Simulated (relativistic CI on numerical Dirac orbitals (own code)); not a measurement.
## Mc CXIV: sensitivity of the levels to the model

Base calculation: Dirac-Coulomb-Breit CI, KLI orbitals optimised for each configuration, a model potential for QED, unscaled Slater integrals.

Configuration list: 1s2, 1s.2s, 1s.2p, 1s.3s, 1s.3p, 1s.3d, 1s.4s, 1s.4p, 1s.4d, 1s.4f, 1s.5s, 1s.5p, 1s.5d, 1s.5f, 1s.5g, 1s.6s, 1s.6p, 1s.6d, 2s2. Levels of other configurations are missing.

Variants: (1) one mean potential for all configurations. Shifts of the energy above 1s2 1S_0, in eV, for the lowest level and the first level of each name with at least 55 % of one term (blank where a level changes its place among those of its configuration and J or its character, or is not in the variant):

| Level | Base | Δ(1) |
| --- | --- | --- |
| 1s2 1S_0 | 0 | 0 |
| 1s.2p 3P°_1 | 165930 | -5 |
| 1s.2s 3S_1 | 166016 | -4 |
| 1s.2p 3P°_0 | 166263 | -6 |
| 1s.2s 1S_0 | 166551 | -1 |
| 1s.2p 3P°_2 | 180149 | -4 |
| 1s.2p 1P°_1 | 180227 | -4 |
| 1s.3p 3P°_1 | 201322 | -5 |
| 1s.3s 3S_1 | 201361 | -5 |
| 1s.3p 3P°_0 | 201402 | -6 |
| 1s.3s 1S_0 | 201498 | -4 |
| 1s.3p 3P°_2 | 205557 | -5 |
| 1s.3d 3D_2 | 205557 | -5 |
| 1s.3d 3D_1 | 205573 | -5 |

At this charge energies of transitions that change n are usually good to better than 1 %, and those within a shell (Δn = 0) to a few per cent.

Ionisation energy from the two ground configurations alone: base 226457 eV.

LS names give the leading component of a level, which can be under half, so a name can repeat, a term be missing and a line seem to break the LS rules.

Of two timed runs behind this, the shorter took 1.6 s of wall time and the longer 1.7 s, on one thread (processor not recorded).
